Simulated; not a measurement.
input.yaml

```yaml
crystal:
  periodic: [false, false, false]
  atoms:
    - { symbol: Si, position_ang: [0.0, 0.0, 0.0] }
    - { symbol: O, position_ang: [0.0, 0.0, 2.03] }
    - { symbol: H, position_ang: [-0.9095, -0.2814, 2.3671] }
    - { symbol: O, position_ang: [1.5842, 0.0, -0.5594] }
    - { symbol: H, position_ang: [1.9006, -0.9521, -0.6761] }
    - { symbol: O, position_ang: [-0.7913, 1.3709, -0.5594] }
    - { symbol: H, position_ang: [-1.7491, 1.1401, -0.7818] }
    - { symbol: O, position_ang: [-0.7913, -1.3709, -0.5594] }
    - { symbol: H, position_ang: [-1.2459, -1.8365, 0.2129] }
    - { symbol: F, position_ang: [0.9912, 1.4948, 0.596] }
    - { symbol: H, position_ang: [0.6658, 1.0041, 1.6424] }
basis:
  gaussian: { orbitals: def2-SVP }
hamiltonian:
  xc: pbe0
relax:
  f_tol: 0.15
  max_steps: 25
  restrain:
    - { distance: [0, 9], at: 1.59, k: 30.0 }
    - { distance: [10, 1], at: 1.01, k: 30.0 }
    - { distance: [0, 1], at: 2.88, k: 30.0 }
    - { distance: [10, 9], at: 2.12, k: 30.0 }
```

Run as:

```bash
$ dft run input.yaml --threads 4 --pin off --max-ram 5120MiB --backend cpu --events-out ev --progress --plain --runs-dir out
```

Hardware: 4 threads of Arm Neoverse V2 (shared host).

Question: Roughly how long does this run take, and how much memory?

Answer: 35 s, with a peak of 0.26 GiB, for 20 ionic steps.
